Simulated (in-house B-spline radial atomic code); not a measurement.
# Functionals against NIST's ionisation energies along a row: Ac to Lr

Ionisation energies as differences of self-consistent total energies from an all-electron radial atomic-structure program (B-spline basis): all electrons, radial basis limit, scalar-relativistic (one-electron X2C), spin-polarised at highest spin, spherical densities; exact exchange is averaged over the determinants of each configuration. No spin-orbit coupling, Breit or QED terms. NIST's values run from ground level to ground level, so in open shells the differences also hold multiplet and fine-structure energies that spherical high-spin averages miss. For p electrons of heavy elements the spin-orbit part alone reaches an electronvolt or more. Columns give computed minus NIST, in eV; a star marks a semi-empirical value. Species are left out where the tabulated value is theory, is uncertain by more than 0.12 eV, or (13 ions, such as In⁴⁺, Te⁴⁺ and Bi⁴⁺) lies off its series for all methods alike, which flatters the means a little.

| species | shell | NIST (eV) | LDA exchange-only | PBE0 | HSE06 | wB97X | revTPSS |
| --- | --- | --- | --- | --- | --- | --- | --- |
| Ac | 6d | 5.38 | -0.98 | -0.21 | -0.19 | -0.46 | -0.22 |
| Th | 6d | 6.31 | -0.62 | +0.13 | +0.12 | -0.22 | +0.19 |
| U | 6d | 6.19 | -1.24 | -0.51 | -0.50 | -0.77 | -0.49 |
| Np | 7s | 6.27 | -1.14 | -0.31 | -0.27 | +0.31 | -0.34 |
| Pu | 7s | 6.03 | -1.13 | -0.38 | -0.37 | +0.09 | -0.44 |
| Am | 7s | 5.97 | -1.03 | -0.29 | -0.27 | +0.19 | -0.36 |
| Cm | 6d | 5.99 | -1.06 | -0.34 | -0.32 | -0.59 | -0.35 |
| Bk | 7s | 6.20 | -0.90 | -0.23 | -0.21 | +0.16 | -0.27 |
| Cf | 7s | 6.28 | -0.86 | -0.20 | -0.18 | +0.17 | -0.23 |
| Es | 7s | 6.37 | -0.83 | -0.18 | -0.16 | +0.17 | -0.21 |
| Fm | 7s | 6.50 ± 0.07* | -0.86 | -0.22 | -0.20 | +0.12 | -0.24 |
| Md | 7s | 6.58 ± 0.07* | -0.84 | -0.20 | -0.18 | +0.12 | -0.22 |
| No | 7s | 6.63 | -0.79 | -0.16 | -0.14 | +0.16 | -0.17 |
| Lr | 7p | 4.96 ± 0.05 | -1.46 | -0.88 | -0.87 | -1.02 | -0.97 |

Problem. How do the methods rank, and which species is hardest?

Solution. Mean absolute (signed) differences: HSE06 0.28 (-0.27) eV; PBE0 0.30 (-0.28) eV; wB97X 0.33 (-0.11) eV; revTPSS 0.34 (-0.31) eV; LDA exchange-only 0.98 (-0.98) eV. For Lr, which loses a 7p electron, the nearest method is off by -0.87 eV, the largest such miss. The first two are tied within the accuracy of the references.

Run times: 70 timed runs behind this needed 0.36 to 12 s of wall time each (median 1.1 s), on one thread (processor not recorded).
